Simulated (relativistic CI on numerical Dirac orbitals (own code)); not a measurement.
# Level scheme of Fm⁶⁸⁺

Method of calculation: Dirac-Coulomb-Breit CI, KLI orbitals optimised for each configuration, a model potential for QED, unscaled Slater integrals (own radial code, finite nucleus).

Configurations in the expansion (outside the closed core [Ar] 3d10): 4s2 4p2, 4s2 4p 4d, 4s 4p3, 4s2 4d2, 4p4, 4s2 4p 4f, 4s 4p2 4d, 4s2 4f2, 4s 4p2 4f, 4p2 4d2, 4s2 4d 4f, 4s 4p 4d2, 4p3 4d, 4p2 4f2, 4s 4p 4d 4f, 4p3 4f. Levels of other configurations are missing.

The lowest level is 4s2 4p2 3P_0, with 68 % of that term; Hund's rules for 4s2 4p2 give 3P with J = 0, in agreement.

```csv
No.,Configuration,Term,J,E (Ry),%,Next component (%),Landé g
1,4s2 4p2,3P,0,0.000,68,32 1S,
2,4s2 4p2,3P,1,35.850,100,,1.491
3,4s2 4p2,1D,2,36.321,66,34 3P,1.159
4,4s 4p3(2P°),3P°,2,48.558,48,25 5S°,1.508
5,4s 4p3(2P°),1P°,1,50.216,29,29 3D°,1.109
6,4s2 4p 4d,3F°,2,54.084,75,20 1D°,0.752
7,4s2 4p 4d,3D°,1,56.410,48,30 1P°,0.844
8,4s2 4p 4d,3P°,2,62.389,47,34 3D°,1.282
9,4s2 4p 4d,3F°,3,62.519,49,29 1F°,1.103
10,4s 4p2(1S)<2S> 4d,3D,1,66.932,47,35 5F,0.464
11,4s 4p2(1S)<2S> 4d,3D,2,67.409,30,16 5F,1.112
12,4s2 4p2,3P,2,72.550,65,34 1D,1.318
13,4s2 4p2,1S,0,73.603,67,32 3P,
14,4s 4p2(1S)<2S> 4d,3D,3,74.929,37,17 5D,1.333
15,4s 4p2(3P)<4P> 4d,3F,2,75.875,26,25 3D,1.036
16,4s2 4p 4f,3G,3,81.831,73,19 1F,0.815
17,4s2 4p 4f,3F,2,82.593,46,31 1D,0.877
18,4s 4p3(2D°),3D°,2,83.800,49,47 5S°,1.549
19,4s2 4p 4f,3D,3,84.515,53,30 3F,1.195
20,4s2 4p 4f,3G,4,84.548,42,31 1G,1.075
21,4s 4p3(2D°),3D°,3,84.885,97,1 4s2 4p 4d 3F°,1.318
22,4s 4p3(2P°),3P°,0,85.512,95,5 4s2 4p 4d 3P°,
23,4s 4p3(2P°),3P°,1,86.494,41,18 3S°,1.300
24,4s 4p3(2D°),1D°,2,86.592,70,14 3D°,1.084
25,4s 4p3(4S°),3S°,1,86.816,35,25 3D°,1.333
26,4s2 4p 4d,3D°,2,91.905,48,20 1D°,1.050
27,4s2 4p 4d,3F°,3,92.031,49,37 1F°,1.073
28,4s2 4p 4d,3P°,0,92.107,94,5 4s 4p3 3P°,
29,4s2 4p 4d,3P°,1,92.119,53,36 3D°,1.091
30,4s 4p2(1S)<2S> 4f,3F°,2,94.826,45,32 5G°,0.644
31,4s 4p2(1S)<2S> 4f,3F°,3,94.998,30,15 3G°,1.056
32,4s 4p2(1S)<2S> 4f,3F°,4,97.243,39,18 5D°,1.249
33,4s 4p2(1S)<2S> 4f,3F°,3,97.689,25,25 3G°,1.011
34,4s2 4p 4d,3F°,4,97.745,99,,1.240
35,4s2 4p 4d,3P°,2,98.423,43,43 1D°,1.220
36,4p4,3P,2,99.145,57,28 1D,1.301
37,4s2 4p 4d,3D°,3,99.754,64,33 1F°,1.210
38,4p4,1S,0,100.098,54,29 3P,
39,4s2 4p 4d,1P°,1,100.142,62,26 3P°,1.070
40,4s 4p2(3P)<4P> 4d,5D,1,101.660,50,23 5F,1.112
41,4s 4p2(3P)<4P> 4d,5D,0,101.679,77,14 3P,
42,4s 4p2(3P)<4P> 4d,5F,2,101.746,42,22 3F,1.070
43,4s 4p2(3P)<4P> 4d,5F,3,102.065,41,36 3F,1.119
44,4s 4p2(1D)<2D> 4d,3G,4,103.063,33,27 3F,1.146
45,4s 4p2(3P)<2P> 4d,3F,2,103.910,62,12 3P,0.919
46,4s 4p2(3P)<4P> 4d,3D,3,104.281,27,23 1F,1.154
47,4s 4p2(3P)<2P> 4d,3D,1,104.378,20,19 3P,1.242
48,4s 4p2(1D)<2D> 4d,3D,2,104.540,31,21 3P,1.358
49,4s 4p2(3P)<2P> 4d,3D,1,104.649,38,21 5P,1.211
50,4s 4p2(1D)<2D> 4d,3G,3,104.666,32,24 3F,1.048
51,4s 4p2(1D)<2D> 4d,3D,1,106.187,40,24 3P,0.990
52,4s 4p2(3P)<2P> 4d,3F,2,106.404,31,23 1D,0.992
53,4s 4p2(1D)<2D> 4d,3P,0,106.491,69,14 1S,
54,4s 4p2(3P)<4P> 4d,5D,4,108.587,46,34 5F,1.381
55,4s 4p2(1D)<2D> 4d,3G,5,109.817,62,36 5F,1.261
56,4s 4p2(3P)<4P> 4d,3P,2,109.888,35,17 5P,1.368
57,4s 4p2(3P)<4P> 4d,3F,3,110.535,41,23 5P,1.276
58,4s 4p2(1D)<2D> 4d,3D,3,111.042,62,12 1F,1.297
59,4s 4p2(3P)<4P> 4d,3P,1,111.136,35,31 3D,1.153
60,4s2 4d2,3F,2,111.137,43,21 1D,0.892
61,4s 4p2(1D)<2D> 4d,3F,4,111.305,39,39 1G,1.154
62,4s 4p2(1D)<2D> 4d,1D,2,111.540,30,21 4s2 4d2 3F,1.004
63,4s 4p2(3P)<2P> 4d,3D,3,111.845,42,27 3F,1.234
64,4s 4p2(3P)<2P> 4d,3F,4,112.051,58,26 3G,1.174
65,4s 4p2(3P)<4P> 4d,3D,1,112.160,38,30 1P,0.930
66,4s2 4d2,3P,0,112.325,56,32 1S,
67,4s 4p2(1D)<2D> 4d,3S,1,112.876,29,25 3P,1.329
68,4s 4p2(3P)<4P> 4d,3P,0,112.934,49,43 1S,
69,4s 4p2(1D)<2D> 4d,3D,2,113.032,41,25 1D,1.160
70,4s 4p2(1D)<2D> 4d,1F,3,113.183,45,31 3F,1.065
```

Energies count from the lowest computed level; ° marks odd parity. Percentages are summed over parent terms; the parents shown are those of the largest component, closed shells are left out there, and <> holds an intermediate term.

The mean weight of the leading LS term, summed over parents, in these 70 levels is 50 %, and that of the leading jj configuration (from the same eigenvectors) 95 %, so jj coupling describes them better and the LS labels are nominal.

At this charge energies of transitions that change n are usually good to better than 1 %, and those within a shell (Δn = 0) to a few per cent.

LS names give the leading component of a level, which can be under half, so a name can repeat, a term be missing and a line seem to break the LS rules.

Run time: the calculation behind this needed 1.5 s of wall time on one thread (processor not recorded).
